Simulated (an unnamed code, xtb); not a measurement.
Pulling on the Mg1–H2 bond in H2Mg (SMILES [MgH2]) (multiplicity 1 held, fragments rigid). Energies count from the point at 1.700 Å.
Geometry at that point (charge 0, multiplicity 1):
```xyz
3

Mg     0.000     0.000     0.000
H      0.000     0.000    -1.700
H      0.000     0.000     1.700
```

```csv
level,energy at R = 5.439 Å (kcal/mol),minus FCI/def2-SVP,cost
GFN2-xTB,89.07,20.33,-
R-HF/def2-SVP,133.16,64.42,-
U-HF/def2-SVP,51.84,-16.90,-
R-MP2/def2-SVP,99.36,30.62,-
U-MP2/def2-SVP,65.08,-3.66,-
R-SCS-MP2/def2-SVP,92.80,24.06,-
U-SCS-MP2/def2-SVP,67.75,-0.99,-
R-CCSD/def2-SVP,71.83,3.09,-
U-CCSD/def2-SVP,68.84,0.10,-
R-CCSD(T)/def2-SVP,65.71,-3.03,-
U-CCSD(T)/def2-SVP,68.81,0.07,-
R-CCSDT/def2-SVP,68.76,0.02,-
R-CCSDT(Q)/def2-SVP,68.64,-0.10,-
"CASSCF(2,2)/def2-SVP",62.05,-6.69,-
"SC-NEVPT2 on CASSCF(2,2)/def2-SVP",66.25,-2.49,×1
"FIC-NEVPT4(SD) on CASSCF(2,2)/def2-SVP",68.52,-0.22,×1
"FIC-MRCISD on CASSCF(2,2)/def2-SVP",68.61,-0.13,-
"FIC-MRCISD+Q on CASSCF(2,2)/def2-SVP",68.72,-0.02,×1
FCI/def2-SVP,68.74,0.00,-
```

 Full CI is exact for the correlated electrons in its own basis alone.

The rows run from 51.84 (U-HF/def2-SVP) to 133.16 kcal/mol (R-HF/def2-SVP). In def2-SVP the value moves U-HF 51.84, U-MP2 65.08, U-CCSD 68.84, U-CCSD(T) 68.81, a shift of 16.97 from U-HF to U-CCSD(T). At this stretch R-CCSD ends 3.09 kcal/mol above full CI and R-CCSD(T) 3.03 below it: both are failures of these methods on a closed-shell reference as the bond breaks, not the bond's true energy.

R- and RO- levels are restricted; in cc, def2 and unpolarised 6-31G sets they are followed outwards from rest. Unrestricted levels (U-) break spin symmetry where that is lower. Active spaces are followed from a long bond inwards. Full CI gives the lowest state of the spin. Curves can end on different states.

Frozen-core correlation.

Doubts at one or more of the structures used: a restricted determinant that unrestricted orbitals would lower (R-HF/def2-SVP, R-MP2/def2-SVP, R-SCS-MP2/def2-SVP, R-CCSD/def2-SVP, R-CCSD(T)/def2-SVP, R-CCSDT/def2-SVP, R-CCSDT(Q)/def2-SVP); a spin-contaminated determinant (U-HF/def2-SVP, U-MP2/def2-SVP, U-SCS-MP2/def2-SVP, U-CCSD/def2-SVP, U-CCSD(T)/def2-SVP); other coupled-cluster roots lie near (R-CCSD/def2-SVP, R-CCSD(T)/def2-SVP, R-CCSDT/def2-SVP, R-CCSDT(Q)/def2-SVP); T1 above 0.05 (R-CCSD/def2-SVP, R-CCSD(T)/def2-SVP, R-CCSDT/def2-SVP, R-CCSDT(Q)/def2-SVP).

Run with the unnamed code (Gaussian basis) for Hartree–Fock, density functionals and correlated methods; xtb for the GFN methods. Values without a source in brackets are computed. The GFN methods have no spin term and hold the electronic entropy of 300 K.

Costs are rough ratios of core time to FIC-MRCISD+Q on CASSCF(2,2)/def2-SVP (about 0.7 s over the structures, on one shared machine); a dash marks a level with no comparable run of its own.

The unnamed code is a first-principles code.
